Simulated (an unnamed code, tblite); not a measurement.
Cost and result up the ladder for C9H28Si13, a nanocrystal cut from zinc blende SiC (hydrogen-capped) (50 atoms). The state is a singlet with charge 0. Geometry: PBE-D4/def2-SVP.

Cartesian coordinates in Å:
```
Si -0.3187 -0.3252 3.3171
Si 2.3670 0.8037 2.2273
Si -3.0350 0.7538 2.2268
Si -2.0926 -2.1327 1.5108
Si 0.5843 -0.9886 0.4149
Si -1.1812 -2.8101 -1.3850
Si -2.1126 0.0781 -0.6831
Si 1.5041 -1.6796 -2.4753
Si -0.3371 1.8862 1.1243
Si 2.3640 3.0248 0.0370
Si 0.5746 1.2086 -1.7735
Si 3.2782 0.1268 -0.6691
Si -1.2034 -0.6082 -3.5946
C -2.1012 -0.7801 2.8444
C 0.5771 0.3449 1.7799
C 3.2410 1.4666 0.6767
C -2.1196 1.3909 0.6905
C -1.2061 -1.4711 -0.0355
C 1.4929 -0.3355 -1.1308
C -0.2883 -2.1275 -2.9162
C -1.2016 0.7085 -2.2270
C 0.5860 2.5291 -0.4071
H -0.3158 0.7245 4.4009
H 0.4073 -1.5401 3.8395
H 3.0880 -0.4136 2.7510
H 2.3635 1.8501 3.3145
H -3.0667 1.8163 3.2973
H -4.4592 0.3977 1.8791
H -1.3788 -3.3605 2.0197
H -3.5049 -2.5258 1.1541
H 1.3072 -2.2114 0.9281
H -0.4693 -4.0367 -0.8708
H -2.5959 -3.2013 -1.7345
H -3.5320 -0.2905 -1.0433
H 2.2362 -2.8981 -1.9701
H 2.2312 -1.1682 -3.6945
H -0.3502 2.9500 2.1960
H 2.3602 4.0982 1.0971
H 3.0765 3.5684 -1.1766
H 1.2841 1.7359 -2.9978
H 4.0063 -1.0954 -0.1670
H 4.0014 0.6333 -1.8926
H -2.6184 -0.9717 -3.9710
H -0.5110 -0.0849 -4.8286
H -2.6151 -1.1790 3.7482
H 4.2900 1.7251 0.9463
H -2.6509 2.2933 0.3097
H -0.2717 -2.9205 -3.6977
H -1.7345 1.6119 -2.6032
H 0.0506 3.4298 -0.7861
```

The unnamed code on 2 threads of AMD EPYC 7R13 on a shared host and a share (18 GiB) of an NVIDIA H100 80GB HBM3; xTB runs through tblite. Times are rough, summed over both states, and most runs start from the orbitals of an earlier one. r2SCAN0-D4/def2-TZVP serves as the yardstick here, not as an exact answer. The other state is a doublet.

The xTB rows come from tblite. Single mean-field runs in def2-TZVP are fitted with def2-universal-jkfit.

Run but left out: PBE-D4/def2-TZVP (charge +1 doublet: an occupied level 0.02 eV above an empty one).

Raw xTB energies of ions are shifted by several eV.

```json
{"level": "GFN2-xTB", "functions": "181"}
{"level": "GFN1-xTB", "functions": "209"}
{"level": "r2SCAN0-D4/def2-TZVP", "functions": "928", "wall time": "76 s"}
{"level": "PBE0-D4/def2-TZVP (with forces)", "functions": "928", "wall time": "2 min"}
```

Problem. Estimate what each level gives for the vertical IE (eV).

Solution. 
| level | vertical IE (eV) | difference from r2SCAN0-D4/def2-TZVP (eV) |
| --- | --- | --- |
| GFN2-xTB | 11.38 | 2.40 |
| GFN1-xTB | 12.00 | 3.02 |
| r2SCAN0-D4/def2-TZVP | 8.98 | 0.00 |
| PBE0-D4/def2-TZVP (with forces) | 8.89 | -0.09 |
